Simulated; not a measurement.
beryllium atom (Be), singlet.

The input:
Input:
```yaml
crystal:
  periodic: [false, false, false]
  atoms:
    - {symbol: Be, position_ang: [0.00000000, 0.00000000, 0.00000000]}
basis:
  gaussian:
    orbitals: 6-31G__.json
hamiltonian:
  xc: revpbe
```
The basis file holds 6-31G** in the JSON format of the Basis Set Exchange.

Q: What number of basis functions does REVPBE/6-31G** in the program give?

A: 15

Q: What is the computed total energy (REVPBE/6-31G**)?

A: -14.6599 Eh
